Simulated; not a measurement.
A nudged elastic band was laid between two geometries of FGeH₄NO₂ (9 atoms, charge 0, multiplicity 1).

Theory: RKS revPBE-D4/def2-SVP.

* movable images: 5
* climbing image: yes
* spring: 5.0 eV/Å²
* optimiser: quadratic models (default)
* start path: IDPP
* force threshold: 0.05 eV/Å
* iteration limit: 60
* end points: relaxed

Initial state:

```xyz
9
Properties=species:S:1:pos:R:3
N -0.290 0.348 -1.457
Ge 0.147 0.095 0.297
O 1.003 -1.471 0.346
O -1.292 0.201 1.349
F 1.204 1.303 1.021
H -0.596 1.305 -1.664
H 0.482 0.107 -2.090
H 1.433 -1.588 1.215
H -2.003 -0.347 0.965
```

Final state:

```xyz
9
Properties=species:S:1:pos:R:3
N -0.083 0.300 -1.599
Ge 0.023 -0.035 0.179
O 0.783 -1.640 0.357
O -1.628 0.148 0.832
F 1.020 1.038 1.183
H -0.528 1.192 -1.835
H 0.805 0.204 -2.101
H 1.275 -1.674 1.199
H -1.579 0.420 1.768
```

Task: What changes between the two ends?

Result: No bond is made or broken. The dihedral F5–Ge2–O4–H9 goes from 172 to -26°.

Task: Give the energies along the band, and the barrier.

Result: The forces met the threshold. The highest image is number 2 of 0 to 6, 1.5 kJ/mol above the first end and 1.7 kJ/mol above the last; the last end lies 0.2 kJ/mol below the first. A vibrational analysis at the climbing image gives one clearly imaginary mode, 119i cm⁻¹: a first-order saddle point.

```csv
image,path coordinate (Å),energy (kJ/mol),dihedral F5–Ge2–O4–H9 (°)
0,0.00,0.0,172
1,0.40,0.7,-164
2,0.80,1.5,-135
3,1.18,0.9,-106
4,1.55,0.6,-76
5,1.93,0.3,-52
6,2.30,-0.2,-26
```

Task: What is the geometry of the highest image?

Result: 
```xyz
9
Properties=species:S:1:pos:R:3:forces:R:3
N -0.109 0.420 -1.538 0.00 0.00 0.00
Ge 0.108 0.068 0.236 0.01 0.01 0.00
O 0.680 -1.614 0.417 0.00 0.00 0.00
O -1.421 0.384 1.102 0.00 0.00 0.00
F 1.314 1.076 1.041 0.00 0.00 0.00
H -0.642 1.282 -1.700 0.00 0.00 0.00
H 0.776 0.476 -2.055 0.00 0.00 0.00
H 1.251 -1.673 1.207 0.00 0.00 0.00
H -1.869 -0.466 1.274 0.00 0.00 0.00
```

Task: What are the harmonic wavenumbers there?

Result: 119i, 174, 179, 220, 237, 244, 253, 311, 534, 649, 689, 713, 729, 881, 911, 924, 1501, 3446, 3548, 3714, 3719 cm⁻¹.

The band took 7 iterations and about 2.6 core-minutes.

Run time: 81 s on 2 threads of Arm Neoverse V1, on a shared host, peak memory 0.15 GiB.
